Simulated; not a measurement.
Results of a calculation; reference values are marked as such.
Si+, configuration [Ne] 3s2 3p1 (the NIST ground configuration). Code: a radial shooting solver on a logarithmic mesh with Libxc functionals. Model: non-relativistic Kohn-Sham, TPSS, spin-polarised, spherical densities, point nucleus; open shells are filled with parallel spins first; meta-GGA in the generalised Kohn-Sham scheme.

Local quantities along the radius. ELF = 1/(1 + alpha^2) is the electron localisation function; alpha = (tau - tau_W)/tau_unif compares the Pauli kinetic energy density with that of the uniform gas (summed over spins); s = |grad rho|/(2 (3 pi^2)^(1/3) rho^(4/3)) is the reduced gradient.

r (bohr)	ELF	alpha	s
0.006637	1.000	0.009279	0.3978
0.008505	1.000	0.009960	0.4047
0.0109	1.000	0.01091	0.4136
0.01397	1.000	0.01226	0.4252
0.01775	1.000	0.01417	0.4400
0.02275	1.000	0.01717	0.4601
0.02916	1.000	0.02199	0.4869
0.03736	0.999	0.03022	0.5230
0.04788	0.998	0.04547	0.5721
0.06086	0.994	0.07518	0.6363
0.07799	0.980	0.1444	0.7241
0.09995	0.907	0.3198	0.8300
0.1281	0.625	0.7753	0.9104
0.1641	0.273	1.631	0.8253
0.2103	0.216	1.905	0.5049
0.2674	0.429	1.154	0.2998
0.3426	0.731	0.6071	0.3303
0.4391	0.851	0.4185	0.4693
0.5626	0.863	0.3984	0.6689
0.721	0.757	0.5667	0.9697
0.9239	0.310	1.492	1.325
1.175	0.077	3.458	1.075
1.505	0.322	1.451	0.4868
1.929	0.857	0.4085	0.6547
2.472	0.888	0.3560	1.093
3.167	0.733	0.6043	1.913
4.059	0.321	1.453	3.503
5.16	0.050	4.363	7.148
6.612	0.003	18.48	18.25
8.473	0.000	122.1	59.88

On this mesh the ELF has minima near r = 0.19, 1.2 bohr, which separate the shells, and maxima near 0.50 (0.87), 2.2 (0.90).

Time and hardware: the run behind this took 0.14 s of wall time on one thread (processor not recorded).
